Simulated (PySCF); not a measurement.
Isomers of CH10GeOSi2. Computed with PBE0-D3(BJ)/def2-SVP geometry optimisation, gas phase in PySCF. Energies are electronic, without zero-point or thermal terms, for one conformer each. No frequencies were run at this level. Point groups hold within 0.08 Å.

Question: Order them by energy at this level, lowest first, and give relative energies in kcal/mol.
A. `[CH3:1][O:2][SiH2:3][SiH2:4][GeH3:5]` with C1–O2–Si3–Si4 180°, O2–Si3–Si4–Ge5 175°
B. `[CH3:1][O:2][Si@H:3]([SiH3:4])[GeH3:5]` with C1–O2–Si3–Si4 177°

Answer: A (0.0), B (1.0).

Neighbours under 2.5 kcal/mol apart (CO[SiH2][SiH2][GeH3] and CO[Si@H]([SiH3])[GeH3]) can change places with a better method, another conformer or zero-point energy.

```
                SMILES       E (Eh)  E rel (kcal/mol)  dipole (D)  point group       A, B, C (MHz)
  CO[SiH2][SiH2][GeH3]  -2774.18575               0.0        1.06      near Cs  7457, 553.6, 527.1
CO[Si@H]([SiH3])[GeH3]  -2774.18415               1.0        1.07           C1   1813, 1242, 786.5
```

Question: How do the relative energies change in single points at B97-2/pcSseg-2 (no added dispersion term) on the same geometries?

Answer: 
```tsv
SMILES	PBE0-D3(BJ)/def2-SVP (kcal/mol)	B97-2/pcSseg-2 (kcal/mol)	shift
CO[SiH2][SiH2][GeH3]	0.0	0.0	0.0
CO[Si@H]([SiH3])[GeH3]	1.0	1.9	+0.9
```

Each column counts from its own lowest isomer. The order is unchanged; the largest shift is 0.9 kcal/mol.

Question: As an exercise, what shares would exp(−E/RT) give at 500 K from these electronic energies alone (no entropy, no degeneracies)?

Answer: RT = 0.994 kcal/mol: CO[SiH2][SiH2][GeH3] 73.3 %, CO[Si@H]([SiH3])[GeH3] 26.7 %.

Wall-clock times with 15 atoms in the input: PBE0-D3(BJ)/def2-SVP geometry optimisation (2 runs), 75 s to 2.1 min each; B97-2/pcSseg-2 NMR shielding (2 runs), 75 s to 2.5 min each. They ran on one thread of Arm Neoverse N1 or Arm Neoverse V1. This isn't a like-for-like benchmark. The hosts were shared with other jobs.
